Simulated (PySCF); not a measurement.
## $^{17}$O chemical shifts

Equivalent nuclei averaged, non-relativistic, a single conformation, isolated molecule. σ from GIAO-PBE0/pcSseg-1; geometry from GFN2-xTB; PySCF.

Shieldings were converted by a linear fit to measured shifts: $^{17}$O (scatter 10.7 ppm rms, 12.2 ppm with the 3 outliers that the fit left out vs liquid water, solution or neat liquid). A few per cent of atoms miss by over 2 rms, more outside the fitted compound classes.

(1) Give the $^{17}$O shifts of `CC#C[P@@H](C)=O`, `C=CC/C(=C/C)[S@@](C)=O`, `O[SiH](O)[SiH]1CC1`.

(2) Match the shifts 75.8, 32.7, -19.7 ppm to `Oc1ccc(CC(F)(F)F)cc1`, `C=C[S@](=O)CC1CCC1`, `COC1=C(C)P1`.

## Answers

(1) 
| compound | environment | δ (ppm) |
| --- | --- | --- |
| CC#C[P@@H](C)=O | P=O oxygen | 47.5 |
| C=CC/C(=C/C)[S@@](C)=O | S=O oxygen | -10.7 |
| O[SiH](O)[SiH]1CC1 | oxygen bonded to Si, H (×2) | 8.5 |

(2) 75.8: Oc1ccc(CC(F)(F)F)cc1 (phenol-type oxygen); 32.7: COC1=C(C)P1 (ether oxygen); -19.7: C=C[S@](=O)CC1CCC1 (S=O oxygen).

Timing: 6 timed runs behind this (PBE0/pcSseg-1 NMR shielding; inputs of 13 to 21 atoms) needed 15 to 76 s of wall time each (median 44 s), on one thread of various Arm Neoverse and Intel Xeon processors (where recorded). Some hosts were shared with other jobs, which can slow a run.
